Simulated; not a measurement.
Species: C₄ (charge 0, triplet). 
Coordinates optimised at B3LYP-D3(BJ)/def2-TZVP:
```xyz
4

C      0.0000     0.0000    -1.9483
C      0.0000     0.0000    -0.6434
C      0.0000     0.0000     0.6434
C      0.0000     0.0000     1.9483
```
Charge 0, spin multiplicity 3.

Basis-set convergence of Hartree-Fock and CCSD correlation energies (hartree) with the program. Conventions: valence correlation only, UHF/UKS for unpaired electrons, spin-orbit terms neglected. No relativistic terms.

The UHF reference is spin-contaminated (<S^2> 0.23 over the pure value in the largest basis).  The program attaches cautions to coupled-cluster runs of this state: large difference.

```tsv
basis	functions	E(HF)	E(corr, CCSD)
aug-cc-pVDZ	92	-151.20314	-0.45214
aug-cc-pVTZ	184	…	…
```

Task: Complete the blanks.

Result: 
- aug-cc-pVTZ, E(HF): -151.23383
- aug-cc-pVTZ, E(corr, CCSD): -0.52909
